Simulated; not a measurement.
Vertical singlet–triplet gap (eV) of eight silicon and germanium compounds: PBE beside PBE0, computed with an electronic-structure code for isolated molecules in the bases named; differences from unrounded values. The eight are the first of their class met in an unordered collection, after screening for sound electronic states; none was chosen by its value. Functionals give these values as differences of separate SCF runs (ΔSCF), EOM-CCSD as a root; each molecule has one DFT geometry for both levels.

| molecule | basis | PBE0 |
|---|---|---|
| GeH7NSi2, SMILES [NH]1[SiH2][SiH2][GeH2]1 | def2-SVPD | 4.87 |
| C₂H₉ClOSi₂, SMILES OCC[Si@H]([SiH3])Cl | def2-SVPD | 5.64 |
| C2H7NOSi2, SMILES [SiH2]1N=C(C)[SiH2]O1 | def2-SVPD | 3.24 |
| C4H11FSi, SMILES CCC[C@@H](F)[SiH3] | def2-SVPD | 7.14 |
| 1,3-azasiletidine (C₂H₇NSi), SMILES C1NC[SiH2]1 | def2-TZVPD | 5.27 |
| C₂H₆F₂Si, SMILES C[C@@H](F)[SiH2]F | def2-TZVPD | 6.67 |
| FH6NOSi2, SMILES N[Si@@H](O)[SiH2]F | def2-TZVPD | 5.00 |
| C3H10OSi2, SMILES O[SiH2][C@@H]([SiH3])C=C | def2-SVPD | 3.92 |

### Question
Estimate the PBE values and say how PBE differs from PBE0 over the set. (The exact figures need the calculation; the answer reports its results.)

### Answer

```tsv
molecule	PBE	difference
GeH7NSi2, SMILES [NH]1[SiH2][SiH2][GeH2]1	4.54	-0.34
C₂H₉ClOSi₂, SMILES OCC[Si@H]([SiH3])Cl	5.26	-0.37
C2H7NOSi2, SMILES [SiH2]1N=C(C)[SiH2]O1	3.25	0.01
C4H11FSi, SMILES CCC[C@@H](F)[SiH3]	6.59	-0.55
1,3-azasiletidine (C₂H₇NSi), SMILES C1NC[SiH2]1	5.04	-0.24
C₂H₆F₂Si, SMILES C[C@@H](F)[SiH2]F	6.12	-0.55
FH6NOSi2, SMILES N[Si@@H](O)[SiH2]F	4.61	-0.39
C3H10OSi2, SMILES O[SiH2][C@@H]([SiH3])C=C	4.00	0.08
```
PBE lies below PBE0 in 6 and above it in 2 of the eight; the mean signed difference is -0.29 and the largest -0.55 eV.
